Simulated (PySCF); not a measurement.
H3Sb, triplet, at a GFN2-xTB geometry (a higher spin typed on purpose: for a closed-shell molecule this is an excited state) (core potentials on Sb).

Input for PySCF:
```python
from pyscf import gto, scf, dft

mol = gto.Mole()
mol.atom = '''
    Sb   -0.03072174    0.00612194    0.00294575
    H    -0.40271124   -1.90552364    0.08879553
    H     0.34262816    1.91749643   -0.08303447
    H     1.62689170   -0.32419160   -0.15599435
'''
mol.basis = 'def2-svp'
mol.ecp = {'Sb': 'def2-svp'}
mol.spin = 2
mol.verbose = 4
mol.build()

mf = dft.UKS(mol)
mf.xc = 'm06l'
mf.kernel()
```

### Question
What does this run give for the HOMO energy, nuclear repulsion energy, Mulliken (on the basis functions themselves) charges in atom order?

### Answer

* **HOMO energy**: -5.50 eV
* **nuclear repulsion energy**: 20.2016 Eh
* **Mulliken (on the basis functions themselves) charges in atom order**: Sb1 0.27, H2 -0.10, H3 -0.10, H4 -0.07

These values belong to the state on which the SCF converged, which isn't shown to be the lowest.
